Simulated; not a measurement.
Level of theory: frozen-core CCSDT(Q)/cc-pVDZ // PBE0-D3(BJ)/def2-TZVP.

Input:
```yaml
crystal:
  periodic: [false, false, false]
  atoms:
    - { symbol: O, position_ang: [-1.699347, -0.731206, 0.290533] }
    - { symbol: C, position_ang: [-0.680766, -0.145254, 0.063923] }
    - { symbol: Si, position_ang: [1.147489, -0.624072, 0.201014] }
    - { symbol: H, position_ang: [-0.686585, 0.913655, -0.312216] }
    - { symbol: H, position_ang: [1.919209, 0.586877, -0.243254] }
basis:
  gaussian: { orbitals: cc-pVDZ }
correlation:
  method: ccsdt_q
magnetization:
  spin_polarized: true
  initial_magnetization: 2
```

Output:

```
WARN dft: RAYON_NUM_THREADS=2 ignored (pool sized by the plan → 2); use --threads N
Functional definition: HF
1048 factors; integrals over basis functions are off by at most 1.8e-7 eV
mean field evaluation 1: about -10955.2961 eV, gradient 2.2e1 eV
mean field evaluation 2: about -10955.3754 eV, gradient 2.2e1 eV
mean field evaluation 4: about -10958.2100 eV, gradient 3.2e0 eV
mean field evaluation 8: about -10958.8973 eV, gradient 7.5e-1 eV
mean field evaluation 16: about -10958.9446 eV, gradient 2.0e-2 eV
mean field evaluation 32: about -10953.7926 eV, gradient 1.6e1 eV
mean field evaluation 64: about -10957.8231 eV, gradient 6.3e-1 eV
mean field -10958.94465746 eV, -402.7337879223 hartree, gradient 6.6e-6 eV, S^2 2.078865; 0 other end points of the search recorded, 0 dependent functions left out
7 core orbitals not correlated
reference -10958.94465746 eV, -402.7337879223 hartree; 9, 7 occupied and 40, 42 virtual orbitals, 1048 factors
second order -10.00596665 eV of doubles, -0.00000000 eV of singles
cycle   1  -10.31793023 eV  change   -3.1e-1 eV  update   1.2e-1
cycle   2  -10.89232988 eV  change   -5.7e-1 eV  update   6.4e-2
cycle   3  -11.32106311 eV  change   -4.3e-1 eV  update   4.6e-2
cycle   4  -11.36033846 eV  change   -3.9e-2 eV  update   2.6e-2
cycle   5  -11.35474439 eV  change    5.6e-3 eV  update   2.1e-2
cycle   6  -11.37797711 eV  change   -2.3e-2 eV  update   1.3e-2
cycle   7  -11.40266551 eV  change   -2.5e-2 eV  update   1.1e-2
cycle   8  -11.41298860 eV  change   -1.0e-2 eV  update   7.2e-3
cycle   9  -11.41509429 eV  change   -2.1e-3 eV  update   4.1e-3
cycle  10  -11.42327652 eV  change   -8.2e-3 eV  update   2.0e-3
cycle  11  -11.42026181 eV  change    3.0e-3 eV  update   1.0e-3
cycle  12  -11.42094309 eV  change   -6.8e-4 eV  update   5.2e-4
cycle  13  -11.42128765 eV  change   -3.4e-4 eV  update   2.8e-4
cycle  14  -11.42131493 eV  change   -2.7e-5 eV  update   1.5e-4
cycle  15  -11.42141296 eV  change   -9.8e-5 eV  update   8.3e-5
cycle  16  -11.42145663 eV  change   -4.4e-5 eV  update   4.7e-5
cycle  17  -11.42149347 eV  change   -3.7e-5 eV  update   2.4e-5
cycle  18  -11.42150293 eV  change   -9.5e-6 eV  update   1.4e-5
cycle  19  -11.42152814 eV  change   -2.5e-5 eV  update   9.5e-6
cycle  20  -11.42154419 eV  change   -1.6e-5 eV  update   5.4e-6
cycle  21  -11.42154535 eV  change   -1.2e-6 eV  update   2.6e-6
cycle  22  -11.42154759 eV  change   -2.2e-6 eV  update   1.3e-6
cycle  23  -11.42154866 eV  change   -1.1e-6 eV  update   6.9e-7
perturbative correction -0.05034629 eV, -0.0018501922 hartree
Total energy: -10970.41655242 eV, -403.1553722861 hartree
```
